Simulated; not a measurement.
# A series of barriers

Four-centre ligand exchange: in every member these bonds form or tighten: C–Si, H–O; these break or loosen: C–H, O–Si. Only the spectator groups change.

Gas-phase electronic energies, without zero-point energy, by CCSD(T) at an estimated basis limit (MP2 extrapolated from triple and quadruple zeta, plus CCSD(T) − MP2 in triple zeta); the program, def2-TZVPP and QZVPP, frozen cores, on PBE0-D4/def2-TZVP structures. Extrapolation: Hartree–Fock as exp(−7.88 √X), correlation as X^−2.97. All energies, in eV, count from the separated reactants, without counterpoise correction; the start and end structures are the complexes reached by relaxing down from the saddle, and deeper ones may exist. Brackets give SMILES, or, where every atom is bracketed, only which atoms are joined. Steps whose reference was doubtful or whose search ended elsewhere are left out.

| reactants | products | start structure | saddle | end structure |
| --- | --- | --- | --- | --- |
| SiH₂OF₂ ([OH][SiH]([F])[F]) + CH₄ | CH₄F₂Si ([CH3][SiH]([F])[F]) + H₂O | -0.046 | 3.022 | 0.996 |
| SiH₄O₂ ([OH][SiH2][OH]) + CH₄ | CH₆OSi ([CH3][SiH2][OH]) + H₂O | -0.043 | ? | 0.903 |
| SiNH₅O ([NH2][SiH2][OH]) + CH₄ | CH₇NSi ([CH3][SiH2][NH2]) + H₂O | -0.042 | 2.926 | 0.888 |
| CH₆OSi ([CH3][O][SiH3]) + CH₄ | CH₆Si ([CH3][SiH3]) + CH₄O ([CH3][OH]) | -0.052 | 2.857 | 0.855 |

(1) What is the height of the saddle for SiH₄O₂ ([OH][SiH2][OH]) + CH₄? (Judge from chemistry; the value comes from the calculation.)

T1 diagnostic: at most 0.012.

For scale, one of the runs: CCSD(T)/def2-TZVPP, 275 basis functions, launched by `dft run in.yaml --threads 8 --pin off --events-out ev --progress --plain --max-ram 19148MiB`. The run took 33 s on 8 CPU threads of an AMD EPYC 9R45 (shared host), with 7.6 GiB of host memory at its peak.

Results:

(1) By the calculation: 3.048 eV relative to the separated reactants, the highest of the series; above its start structure the barrier is 3.048 − (-0.043) ≈ 3.091 eV.
